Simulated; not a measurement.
All-electron atom: Ce in [Xe] 4f1 5d2 6s1 (not the ground configuration).

All-electron calculation, scalar-relativistic Kohn-Sham, r2SCAN, spin-unpolarised, spherical densities, finite nucleus; meta-GGA in the generalised Kohn-Sham scheme; Fermi nuclear charge, rms radius 4.8771 fm. Program: a radial shooting solver on a logarithmic mesh with Libxc functionals.

Energy parts (hartree):
| part | energy |
|---|---|
| total | -8861.0454 |
| kinetic | 9391.5376 |
| electron-nucleus | -21465.2826 |
| Hartree | 3422.4905 |
| exchange-correlation | -209.7909 |

Orbitals (lengths in bohr, moments of r in powers of bohr; <r^-3> diverges for s and p1/2; r(max) is where P^2 peaks):
orbital  occ.  eigenvalue (hartree)   r(max)  <r^-3>
1s          2             -1482.171  0.01574       -
2s          2             -237.9827  0.08902       -
2p          6             -213.0143  0.07169    7974
3s          2             -51.47419   0.2543       -
3p          6             -43.48750   0.2490    1603
3d         10             -32.15187   0.2055   218.6
4s          2             -10.48494   0.5931       -
4p          6              -7.86245   0.6190   341.5
4d         10              -4.07501   0.6521   38.53
5s          2              -1.47711    1.377       -
5p          6              -0.82890    1.550   48.29
4f          1              -0.12439   0.7074   4.187
6s          1              -0.11513    3.954       -
5d          2              -0.07399    2.187   2.145

The highest occupied level is 5d at -2.013 eV. The density falls to 0.001 e/bohr^3 at r = 5.25 bohr. Summed over all electrons, <r^2> = 89.81 bohr^2, which gives a Langevin (diamagnetic) susceptibility term of -71.1 x 10^-6 cm^3/mol. The electron density at the nucleus is 3.975e+05 e/bohr^3 (large components only).

The calculation behind this took 0.14 s (wall time) on one thread (processor not recorded).
